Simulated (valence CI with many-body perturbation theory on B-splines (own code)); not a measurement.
## Md³⁰⁺: key properties

Method: valence CI with perturbative core correlation (CI+MBPT): three valence electrons over a frozen Dirac-Fock core [Xe] 4f14, a basis of 7 s, 7 p, 8 d, 6 f, 4 g, 1 h functions for each j, with the one-electron correlation potential Σ1 (screened to all orders), the two-electron term Σ2, the three-electron term Σ3, Breit, model QED; selected single and double excitations, second order for the rest, scaled by the run's own slope (own B-spline code, finite nucleus).

No measured spectrum was set against this ion. As an estimate, large intervals hold to a few tenths of a per cent, small ones and those within an open d or f shell to about a per cent. The list stops below the first excitations out of the core.

Levels are named by their leading jj configuration (3d3/2^4 stands for four electrons in 3d with j = 3/2), which in mixed levels can hold well under half, so a name can repeat and another be missing.

Rates and lifetimes use the calculated energies. Strong lines usually hold to 10 to 20 %, long lifetimes can be off by a factor of two.

Task: What is the ground level?

Result: (5d3/2^3) J=3/2, composition 44 % 5d³ ⁴F + 40 % 5d³ ²D + 11 % 5d³ ²P, g = 0.732.

Task: What is the ionisation energy?

Result: 921.75 eV; NIST lists 920 ± 4 eV (theoretical).

Task: How well does LS coupling describe the low levels?

Result: Among the lowest 19 levels the leading LS term, summed over configurations, holds 57 % on average. For single configurations the figures are 57 % in LS and 98 % in jj coupling. Terms mix most in the J = 3/2 level at 159630 cm⁻¹, where the leading one holds 38 %.

Time and hardware: the calculation behind this needed 62 s (wall time) on one thread of Intel Xeon at 2.3 GHz. The host was shared, so the time is rough.
